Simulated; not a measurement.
Coupled-cluster diagnostics for the cluster Si₆C⁻.

Geometry of the doublet (PBE-D4/def2-SVPD):

```xyz
7

C    -0.8112   -0.5861   -1.0444
Si    0.8988    1.5056    1.0170
Si    2.4478    1.1328   -0.6560
Si    0.9561   -0.6488   -0.4931
Si   -1.5463   -0.2001    0.7405
Si   -2.5231   -0.4786   -1.4359
Si    0.5779   -0.7248    1.8719
```

Correlated methods freeze 31 core orbitals. Another isomer (doublet) lies 0.83 eV lower at PBE0-D4/def2-TZVPD; other spin states weren't run for this one.

Problem. Estimate the CCSD(T) correlation energy, the shares of MP2 and (T), T1 and the reference's ⟨S²⟩ for: charge -1, doublet, own geometry in def2-SVPD; and the rough time on 4 threads of Arm Neoverse V1 on a shared host.

Solution. 
```tsv
state	basis	correlation (eV)	MP2 share (%)	(T) share (%)	T1	⟨S²⟩ (pure)	wall time	remarks
charge -1, doublet, own geometry	def2-SVPD	-21.841	88.4	7.9	0.045	0.97 (0.75)	85 s	spin-contaminated
```
Customary marks for T1 are 0.02 (closed shells), 0.045 (open shells) and about 0.05 (3d metals). T1 exceeds 0.02 in 1 of 1 rows and 0.045 in 0; the higher it lies, the less the single-reference result can be trusted.
